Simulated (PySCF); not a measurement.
# A run with a changed setting

The sound run of Nd(CH3)3 (singlet in the valence; each metal's 4f electrons, 3 of them, lie in its core potential, out of spins and levels) uses PySCF 2.14.0, RKS r2SCAN, Nd lcecp-1-SVP with ECP49, C def2-SVP, H def2-SVP; non-relativistic Hamiltonian with scalar-relativistic core potentials where named; density fitting; no spin-orbit coupling, grid (50, 194), threshold 1e-8 and 55 cycles at the relaxed geometry. This run, with dm0 from free metal ions and neutral atoms, differs:

```python
mol = gto.M(atom='''
Nd    -0.00000    -0.00000     0.95456
C      2.21514     0.00334    -0.02524
H      2.28568     0.77401    -0.81813
H      3.03337     0.21824     0.69253
H      2.45673    -0.96708    -0.50161
C     -1.11046     1.91670    -0.02524
H     -1.81315     1.59245    -0.81813
H     -1.70569     2.51786     0.69253
H     -0.39085     2.61113    -0.50161
C     -1.10468    -1.92004    -0.02524
H     -0.47252    -2.36646    -0.81813
H     -1.32769    -2.73610     0.69253
H     -2.06588    -1.64405    -0.50161''',
    basis={'Nd': 'lcecp-1-SVP', 'C': 'def2-SVP', 'H': 'def2-SVP'},
    ecp={'Nd': 'lcecp-1-SVP'},
    charge=0, spin=12)
mf = dft.UKS(mol, xc='R2SCAN')
mf.grids.atom_grid = (50, 194)  # f atoms: unpruned, at least (60, 302)
mf = mf.density_fit()  # fitting sets: Nd AutoAux, C def2-universal-JKFIT, H def2-universal-JKFIT
mf.conv_tol = 1e-08; mf.max_cycle = 76
mf.kernel(dm0)
mf.nuc_grad_method().kernel()
```

Question: What was changed, and how did it end?

Answer: The spin was changed. It converged in 25 cycles, 41.819 eV from the sound run, largest force component 6.26 eV/Å. The cycle limit differs too. These settings are unsound on purpose: the numbers aren't the compound's.
```
init E= -156.059252494027
cycle= 1 E= -151.015220561616  delta_E= 5.04  |g|= 0.976  |ddm|= 3.58
cycle= 2 E= -144.881305997135  delta_E= 6.13  |g|= 2.06  |ddm|= 11.3
cycle= 3 E= -151.673206831599  delta_E= -6.79  |g|= 0.473  |ddm|= 10.7
cycle= 4 E= -151.850126026007  delta_E= -0.177  |g|= 0.277  |ddm|= 6.74
cycle= 5 E= -151.897209418966  delta_E= -0.0471  |g|= 0.131  |ddm|= 3.92
...
cycle= 23 E= -151.917019429903  delta_E= 6.2e-07  |g|= 9.48e-05  |ddm|= 0.0258
cycle= 24 E= -151.917019441585  delta_E= -1.17e-08  |g|= 7.4e-05  |ddm|= 0.00206
cycle= 25 E= -151.917019439197  delta_E= 2.39e-09  |g|= 2.14e-05  |ddm|= 0.00369
Extra cycle  E= -151.91701944032  delta_E= -1.12e-09  |g|= 3.44e-05  |ddm|= 0.00066
converged SCF energy = -151.91701944032  <S^2> = 42.018254  2S+1 = 13.002808
```

Run from Python with OMP_NUM_THREADS=2; the lines above give its settings.
It took 31 s on 2 threads of AMD EPYC 7R13 Processor (Zen 3), on a shared host.

No frequency check is given that shows the relaxed geometry to be a minimum. An lcecp potential fixes the number of 4f electrons, so in runs with it no electron can move into or out of that shell.
